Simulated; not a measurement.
The numbers below are computed, except where a source is named.
All-electron atom: La2+ in [Kr] 4d10 5s2 5p5 5d1 6s1 (not the ground configuration). Level of theory: scalar-relativistic Kohn-Sham, XLYP, spin-unpolarised, spherical densities, finite nucleus; Fermi nuclear charge, rms radius 4.855 fm (a radial shooting solver on a logarithmic mesh with Libxc functionals).

Local quantities along the radius. ELF = 1/(1 + alpha^2) is the electron localisation function; alpha = (tau - tau_W)/tau_unif compares the Pauli kinetic energy density with that of the uniform gas. tau is taken from the large components.

r (bohr)     ELF    alpha
0.0008781  0.999  0.02386
0.00119    0.999  0.02390
0.001626   0.999  0.02467
0.002203   0.999  0.02638
0.002986   0.999  0.02950
0.004047   0.999  0.03488
0.005529   0.998  0.04457
0.007493   0.996  0.06201
0.01016    0.991  0.09681
0.01376    0.971   0.1741
0.0188     0.879   0.3718
0.02548    0.591   0.8319
0.03454    0.334    1.413
0.0468     0.418    1.179
0.06394    0.690   0.6706
0.08666    0.726   0.6139
0.1174     0.442    1.123
0.1592     0.376    1.290
0.2175     0.706   0.6456
0.2947     0.692   0.6679
0.3994     0.209    1.943
0.5413     0.577   0.8567
0.7395     0.742   0.5904
1.002      0.356    1.345
1.358      0.404    1.216
1.841      0.670   0.7012
2.515      0.278    1.614
3.408      0.154    2.347
4.619      0.317    1.468
6.26       0.252    1.722
8.552      0.021    6.861

On this mesh the ELF has minima near r = 0.040, 0.14, 0.40, 1.2, 3.4 bohr, which separate the shells, and maxima near 0.074 (0.75), 0.25 (0.76), 0.63 (0.75), 1.8 (0.67), 5.4 (0.34).

Self-consistent cycle (total energy in hartree, residual of the potential): 1: -8491.246965, 5e+00; 2: -8492.474075, 3e+00; 3: -8492.853740, 4e-01; 4: -8492.860260, 4e-02; 5: -8492.861280, 2e-02; 6: -8492.861949, 1e-03; 7: -8492.861940, 3e-04; 8: -8492.861939, 2e-04; 9: -8492.861939, 2e-04; 10: -8492.861938, 7e-06; 11: -8492.861938, 2e-06; 12: -8492.861938, 4e-07; 13: -8492.861938, 2e-08; 14: -8492.861938, 2e-08; 15: -8492.861938, 1e-08.

Timing: the calculation behind this needed 0.2 s of wall time on one thread (processor not recorded).
